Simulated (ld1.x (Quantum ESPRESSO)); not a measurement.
La PAW: all-electron and pseudo phase curves

- Element: La (Z = 57)
- Generator: ld1.x (Quantum ESPRESSO) 7.5
- Type: PAW
- Functional: PBE
- Relativity: scalar-relativistic
- Frozen core: [Kr]
- Valence charge: 21
- Reference configuration: 4d10 4f0 5s2 5p6 5d1 6s2 6p0
- Partial waves: 5s (bound): rcut 2.05, rcutus 2.15 bohr; 6s (bound): rcut 2.05, rcutus 2.15 bohr; 5p (bound): rcut 2.55, rcutus 3.50 bohr; 6p (bound, empty): rcut 2.55, rcutus 3.50 bohr; 4d (bound): rcut 1.25, rcutus 1.35 bohr; 5d (bound): rcut 1.25, rcutus 1.35 bohr; 4f (bound, empty): rcut 0.95, rcutus 1.00 bohr; 4f channel at 0.6 Ry: rcut 0.95, rcutus 1.00 bohr
- Local potential: all-electron potential smoothed inside 2.55 bohr (lloc = -1)
- Core correction: Bessel-smoothed model core inside 0.65 bohr
- Augmentation charge: BESSEL, radius 0.70 bohr

The phase is arctan(r·u′/u) with u = r·R(r), unwrapped; energies in Ry, scanned from -10 to 5 Ry. A pole is an energy at which the radial function vanishes at the test radius. The pseudo phase is shifted by a multiple of π to meet the all-electron one at the reference energy, and phase errors are pseudo minus all-electron; the curves can meet again beyond the range given. Levels narrower than the energy grid can be missing from the lists of poles. n/a: not evaluated, since a narrow level or a reset projector energy made the automatic matching unsafe.

Question: For each channel, where are the poles, and over which energies does the pseudopotential scatter like the atom?

Answer:

| channel | radius (bohr) | reference energy (Ry) | poles, all-electron | poles, pseudo | unbroken range about the reference energy with phases within 0.05 rad | phase error 1 Ry above the reference energy (rad) |
| --- | --- | --- | --- | --- | --- | --- |
| s | 3.81 | -0.27 | 0.98 | 0.97, 4.16 | n/a | n/a |
| p | 3.81 | -0.10 | -1.60, 1.77 | -1.58, -1.48, 1.45 | -1.2 to 0.2 | -0.064 |
| d | 3.81 | -0.23 | 0.09, 3.26 | 0.09, 3.39 | below 1.2 | +0.005 |
| f | 3.81 | -0.32 | -0.29, 1.97 | -0.29, 1.97 | below 3.3 | +0.000 |

The ghost test of this file was not conclusive. Its overlap operator is not positive definite in a basis up to 400 Ry (lowest eigenvalue p -0.43), so the file is unfit for use: the generalised eigenproblem breaks down once the basis is large enough, and its test numbers describe a broken file.

Phases in the p channel:

| E (Ry) | all-electron | pseudo |
| --- | --- | --- |
| -10.00 | 1.486 | 4.628 |
| -9.52 | 1.484 | 4.625 |
| -9.04 | 1.481 | 4.623 |
| -8.56 | 1.479 | 4.621 |
| -8.08 | 1.476 | 4.618 |
| -7.60 | 1.473 | 4.615 |
| -7.12 | 1.469 | 4.611 |
| -6.64 | 1.465 | 4.608 |
| -6.16 | 1.461 | 4.603 |
| -5.68 | 1.456 | 4.599 |
| -5.20 | 1.450 | 4.593 |
| -4.72 | 1.443 | 4.587 |
| -4.24 | 1.435 | 4.580 |
| -3.76 | 1.425 | 4.571 |
| -3.28 | 1.412 | 4.559 |
| -2.80 | 1.395 | 4.545 |
| -2.32 | 1.366 | 4.524 |
| -1.84 | 1.262 | 4.454 |
| -1.36 | -1.756 | -1.881 |
| -0.88 | -1.851 | -1.872 |
| -0.40 | -2.000 | -2.006 |
| 0.08 | -2.571 | -2.582 |
| 0.56 | -4.157 | -4.245 |
| 1.04 | -4.547 | -4.606 |
| 1.52 | -4.671 | -4.726 |
| 2.00 | -4.744 | -4.804 |
| 2.48 | -4.807 | -4.884 |
| 2.96 | -4.890 | -5.007 |
| 3.44 | -5.076 | -5.309 |
| 3.92 | -6.145 | -6.468 |
| 4.40 | -7.474 | -7.365 |
| 4.88 | -7.685 | -7.593 |

Run time: the run behind this took 2.2 s (wall time) on one thread (processor not recorded).
